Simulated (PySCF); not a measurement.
PySCF input:

```python
from pyscf import gto, scf, dft

mol = gto.M(
    atom='''
    Ca   -0.21082395    0.26719848    0.34195618
    F     0.02685121    1.03586140   -1.54920287
    F     0.44164646   -1.62963580    0.78930026
    ''',
    basis='def2-tzvpd',
    charge=-1,
    spin=1,
    verbose=4,
)

mf = dft.UKS(mol, xc='m062x').density_fit(auxbasis='def2-universal-jkfit')
mf.grids.level = 4
mf.conv_tol = 1e-9
mf.max_cycle = 100
mf.max_memory = 1500
mf.kernel()
if not mf.converged:
    mf = mf.newton()
    mf.kernel(mf.make_rdm1())
for _ in range(2):
    mo, _, stable, _ = mf.stability(return_status=True)
    if stable:
        break
    mf.kernel(mf.make_rdm1(mo, mf.mo_occ))
mf.analyze()
```

Task: Which total energy does the run end on?

Result: -877.46715 Eh (M06-2X/def2-TZVPD).
